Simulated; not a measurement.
Task: Coulomb parameter of the 4f shell of the erbium ion Er2+ in the model configuration [Xe] 4f10 6p2, as a second difference U = [E(n + 1) + E(n - 1) - 2 E(n)] / (1)^2 with all orbitals relaxed. "Bare": the charge of the atom changes with n. "Screened": the 6p shell takes up the change at fixed total charge, which measures U(4f,4f) + U(6p,6p) - 2 U(4f,6p). All-electron calculation, Dirac Kohn-Sham, BLYP, spin-unpolarised, spherical densities, finite nucleus; open shells are shared between the two j in proportion to 2j + 1; Fermi nuclear charge, rms radius 5.2516 fm. Program: a radial shooting solver on a logarithmic mesh with Libxc functionals. Estimate both.

Result: U(bare) = 19.708 eV, U(screened by 6p) = 10.410 eV.

Timing: 5 timed runs behind this took 0.21 to 0.23 s of wall time each (median 0.22 s), on one thread (processor not recorded).
